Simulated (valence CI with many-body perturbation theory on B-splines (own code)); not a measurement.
# E1 line list for Rn3+

Level of theory: valence CI with perturbative core correlation (CI+MBPT): five valence electrons over a frozen Dirac-Fock core [Xe] 4f14 5d10, a basis of 11 s, 11 p, 10 d, 8 f, 5 g, 2 h functions for each j, with the one-electron correlation potential Σ1, the two-electron term Σ2, the three-electron term Σ3, Breit, model QED; selected CI, second order for the rest, scaled by the run's own slope (own B-spline code, finite nucleus).

No measured spectrum was set against this ion. As an estimate, levels hold to about 250 cm⁻¹ or 0.2 % of their energy and the worst to 1 %, as in measured heavy ions of charge 2 to 7; those with d or f electrons hold less well. Among the levels kept, up to 2600 cm⁻¹ of a level comes from second order outside the variational space, and about a tenth of that is noise between levels of different J, which matters for small intervals.

Lines 151 to 200 of 597 in falling wavelength, among levels below 262462 cm⁻¹, chosen from the strongest by gf and those to the six lowest levels. Wavelengths and rates use the calculated energies, so an error of 300 cm⁻¹ moves a line at 5118 Å by 1.5 % and its rate by three times that or more. Electric multipoles are in the length gauge, E1 and E2 with the static RPA response of the core. Weak lines are less certain than strong ones. Lines between different terms over intervals too small for the method are left out, as are lines whose strength nearly cancels. Where a level lies close to another of its J and parity, the split of strength between their lines is uncertain. The highest levels of a list are the least certain.

Levels are named by their leading jj configuration (3d3/2^4 stands for four electrons in 3d with j = 3/2), which in mixed levels can hold well under half, so a name can repeat and another be missing. Letters in brackets count levels of one name in rising energy.

```tsv
λ vac (Å)	Upper	Lower	A (s⁻¹)	S (a.u.) with core polarisation	S without
5118	(6s 6p1/2^2 6p3/2 7s) J=5/2	(6s^2 6p1/2 6p3/2 8s) J=3/2 [a]	3.00e+07	1.19e+01	1.20e+01
4941	(6s^2 6p1/2^2 8d5/2) J=5/2	(6s^2 6p1/2^2 8p3/2) J=3/2	1.80e+08	6.44e+01	6.47e+01
4783	(6s^2 6p1/2 6p3/2 7d5/2) J=5/2 [a]	(6s^2 6p1/2^2 8p3/2) J=3/2	1.74e+07	5.66e+00	5.68e+00
4441	(6s^2 6p1/2 6p3/2 6f5/2) J=9/2 [a]	(5g7/2 6s^2 6p1/2^2) J=7/2	8.28e+07	3.58e+01	3.56e+01
4414	(6s^2 6p1/2^2 8d3/2) J=3/2	(6s^2 6p1/2^2 6f5/2) J=5/2	4.20e+07	7.13e+00	7.01e+00
4391	(6s^2 6p1/2 6p3/2 7d3/2) J=3/2 [a]	(6s^2 6p1/2^2 8p1/2) J=1/2	4.03e+07	6.74e+00	6.77e+00
4371	(6s^2 6p1/2^2 6h11/2) J=11/2	(5g9/2 6s^2 6p1/2^2) J=9/2	3.56e+08	1.76e+02	1.76e+02
4333	(6s^2 6p1/2^2 8d5/2) J=5/2	(6s^2 6p1/2^2 6f7/2) J=7/2	3.01e+07	7.26e+00	7.14e+00
4333	(6s^2 6p1/2^2 6h9/2) J=9/2	(5g7/2 6s^2 6p1/2^2) J=7/2	3.05e+08	1.22e+02	1.22e+02
4263	(6s^2 6p1/2^2 9s) J=1/2	(6s^2 6p1/2^2 8p1/2) J=1/2	1.09e+08	8.33e+00	8.27e+00
4239	(5f7/2 6s^2 6p1/2 6p3/2) J=7/2 [a]	(6s^2 6p1/2 6p3/2 7s) J=5/2 [b]	9.92e+06	2.98e+00	3.15e+00
4188	(6s^2 6p1/2^2 8d3/2) J=3/2	(6s^2 6p1/2^2 8p1/2) J=1/2	2.05e+08	2.98e+01	2.99e+01
4180	(6s^2 6p1/2 6p3/2 6f7/2) J=11/2	(5g9/2 6s^2 6p1/2^2) J=9/2	9.31e+07	4.03e+01	4.02e+01
4150	(6s^2 6p1/2 6p3/2 6f5/2) J=9/2 [b]	(5g7/2 6s^2 6p1/2^2) J=7/2	5.25e+07	1.85e+01	1.85e+01
4113	(5f7/2 6s^2 6p1/2 6p3/2) J=5/2 [b]	(6s^2 6p1/2 6p3/2 6d5/2) J=3/2 [b]	2.47e+07	5.09e+00	5.39e+00
3901	(5f5/2 6s^2 6p1/2 6p3/2) J=5/2 [b]	(6s^2 6p1/2 6p3/2 6d3/2) J=3/2 [b]	1.50e+07	2.63e+00	2.79e+00
3901	(5f5/2 6s^2 6p3/2^2) J=7/2	(6s^2 6p3/2^2 6d3/2) J=5/2	1.96e+07	4.60e+00	4.94e+00
3839	(6s^2 6p1/2 6p3/2 7p3/2) J=5/2 [b]	(6s 6p1/2 6p3/2^3) J=5/2	1.79e+07	3.00e+00	3.02e+00
3836	(5f7/2 6s^2 6p3/2^2) J=7/2 [b]	(6s^2 6p3/2^2 6d5/2) J=5/2 [b]	2.17e+07	4.85e+00	5.22e+00
3768	(5f7/2 6s^2 6p3/2^2) J=7/2 [a]	(6s^2 6p3/2^2 6d5/2) J=5/2 [a]	3.11e+07	6.57e+00	6.97e+00
3753	(6s^2 6p1/2 6p3/2 7p1/2) J=3/2 [b]	(6s^2 6p1/2 6p3/2 6d3/2) J=3/2 [b]	5.73e+07	5.98e+00	6.12e+00
3699	(5f7/2 6s^2 6p1/2^2) J=7/2	(6s^2 6p1/2^2 6d5/2) J=5/2 [b]	3.16e+07	6.31e+00	6.75e+00
3603	(6s^2 6p3/2^2 7p3/2) J=3/2 [a]	(6s^2 6p3/2^2 6d5/2) J=5/2 [b]	4.84e+07	4.47e+00	4.44e+00
3602	(6s^2 6p1/2 6p3/2 7p1/2) J=3/2 [c]	(6s^2 6p1/2 6p3/2 6d3/2) J=1/2 [b]	2.71e+07	2.50e+00	2.58e+00
3529	(6s^2 6p3/2^2 7p1/2) J=5/2	(6s^2 6p3/2^2 6d3/2) J=3/2 [a]	3.88e+07	5.05e+00	5.20e+00
3490	(6s^2 6p3/2^2 7p1/2) J=3/2	(6s^2 6p3/2^2 6d3/2) J=1/2 [b]	3.14e+07	2.64e+00	2.65e+00
3479	(6s^2 6p1/2 6p3/2 7p3/2) J=3/2 [a]	(6s^2 6p1/2 6p3/2 6d5/2) J=5/2 [b]	5.96e+07	4.95e+00	5.03e+00
3477	(5f5/2 6s^2 6p1/2 6p3/2) J=7/2 [b]	(6s^2 6p1/2 6p3/2 6d5/2) J=5/2 [b]	5.99e+07	9.94e+00	1.06e+01
3439	(6s^2 6p3/2^2 7p3/2) J=3/2 [a]	(6s^2 6p3/2^2 6d5/2) J=3/2	6.15e+07	4.94e+00	4.94e+00
3396	(6s^2 6p1/2 6p3/2 7p1/2) J=1/2	(6s^2 6p1/2 6p3/2 7s) J=3/2 [a]	1.27e+08	4.92e+00	5.14e+00
3378	(6s^2 6p1/2^2 7p1/2) J=1/2	(6s^2 6p1/2^2 7s) J=1/2	2.07e+08	7.89e+00	8.21e+00
3363	(6s^2 6p1/2 6p3/2 7p3/2) J=3/2 [a]	(6s^2 6p1/2 6p3/2 6d3/2) J=1/2 [b]	5.05e+07	3.79e+00	3.95e+00
3359	(5f5/2 6s^2 6p3/2^2) J=5/2 [b]	(6s^2 6p3/2^2 6d5/2) J=3/2	4.41e+07	4.95e+00	5.32e+00
3306	(5f7/2 6s^2 6p1/2 6p3/2) J=9/2 [b]	(6s^2 6p1/2 6p3/2 6d5/2) J=7/2 [b]	8.61e+07	1.54e+01	1.66e+01
3304	(6s^2 6p3/2^2 7p1/2) J=1/2	(6s^2 6p3/2^2 6d5/2) J=3/2	7.02e+07	2.50e+00	2.49e+00
3268	(6s^2 6p1/2 6p3/2 7p1/2) J=5/2	(6s^2 6p1/2 6p3/2 7s) J=5/2 [a]	1.29e+08	1.33e+01	1.37e+01
3267	(5f5/2 6s^2 6p1/2 6p3/2) J=5/2 [b]	(6s^2 6p1/2 6p3/2 7s) J=5/2 [b]	2.15e+07	2.22e+00	2.37e+00
3264	(5f7/2 6s^2 6p1/2 6p3/2) J=5/2 [b]	(6s 6p1/2 6p3/2^3) J=3/2 [a]	2.54e+07	2.61e+00	2.80e+00
3242	(5f5/2 6s^2 6p1/2 6p3/2) J=9/2	(6s^2 6p1/2 6p3/2 6d5/2) J=9/2	1.71e+07	2.88e+00	3.11e+00
3217	(6s^2 6p1/2 6p3/2 7p1/2) J=5/2	(6s^2 6p1/2 6p3/2 7s) J=3/2 [b]	7.06e+07	6.96e+00	7.24e+00
3215	(6s^2 6p1/2 6p3/2 7p1/2) J=3/2 [a]	(6s^2 6p1/2 6p3/2 7s) J=1/2	8.61e+07	5.64e+00	5.87e+00
3212	(6s^2 6p3/2^2 7p1/2) J=1/2	(6s^2 6p3/2^2 7s) J=1/2	1.67e+08	5.47e+00	5.71e+00
3199	(6s^2 6p1/2 6p3/2 7p1/2) J=3/2 [a]	(6s^2 6p1/2 6p3/2 7s) J=3/2 [a]	1.08e+08	6.98e+00	7.27e+00
3196	(5f7/2 6s^2 6p1/2 6p3/2) J=7/2 [a]	(6s^2 6p1/2 6p3/2 6d5/2) J=5/2 [a]	3.95e+07	5.10e+00	5.55e+00
3193	(6s^2 6p3/2^2 7p1/2) J=3/2	(6s^2 6p3/2^2 6d3/2) J=5/2	4.55e+07	2.93e+00	2.93e+00
3185	(5f5/2 6s^2 6p3/2^2) J=9/2	(6s^2 6p3/2^2 6d3/2) J=7/2	9.32e+07	1.49e+01	1.61e+01
3163	(6s^2 6p1/2 6p3/2 7p1/2) J=3/2 [b]	(6s^2 6p1/2 6p3/2 7s) J=5/2 [b]	5.41e+07	3.38e+00	3.39e+00
3162	(6s^2 6p3/2^2 7p1/2) J=5/2	(6s^2 6p3/2^2 6d3/2) J=5/2	5.24e+07	4.90e+00	4.91e+00
3160	(6s^2 6p1/2 6p3/2 7p3/2) J=1/2 [b]	(6s^2 6p1/2 6p3/2 6d5/2) J=3/2 [b]	1.75e+08	5.46e+00	5.48e+00
3145	(5f7/2 6s^2 6p3/2^2) J=9/2	(6s^2 6p3/2^2 6d5/2) J=7/2	9.15e+07	1.40e+01	1.54e+01
```

The calculation behind this took 11 min (wall time) on one thread of Intel Xeon at 2.3 GHz. The host was shared, so the time is rough.
